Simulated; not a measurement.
Q: All-electron atom: Fr14+ in [Xe] 4f14 5d5 (the NIST ground configuration). Method: scalar-relativistic Kohn-Sham, PBE, spin-unpolarised, spherical densities, point nucleus; computed with a radial shooting solver on a logarithmic mesh with Libxc functionals. Some entries of the table are withheld. Estimate them.

| orbital | occ. | eigenvalue (eV) | <1/r> (bohr^-1) |
|---|---|---|---|
| 1s | 2 | -101680.7 | 111.6 |
| 2s | 2 | -18812.70 | 26.26 |
| 2p | 6 | (1) | (2) |
| 3s | 2 | -4832.381 | 9.712 |
| 3p | 6 | -4021.630 | 8.642 |
| 3d | 10 | -3259.975 | (3) |
| 4s | 2 | -1359.446 | 4.217 |
| 4p | 6 | -1093.765 | 3.755 |
| 4d | 10 | (4) | 3.391 |
| 4f | 14 | (5) | 3.039 |
| 5s | 2 | -462.1339 | 1.895 |
| 5p | 6 | -379.4472 | 1.668 |
| 5d | 5 | (6) | 1.426 |

A: 
(1) 2p eigenvalue (eV): -15934.94
(2) 2p <1/r> (bohr^-1): 22.50
(3) 3d <1/r> (bohr^-1): 8.068
(4) 4d eigenvalue (eV): -806.7286
(5) 4f eigenvalue (eV): -495.1442
(6) 5d eigenvalue (eV): -285.2217

Timing: the calculation behind this took 0.12 s of wall time on one thread (processor not recorded).
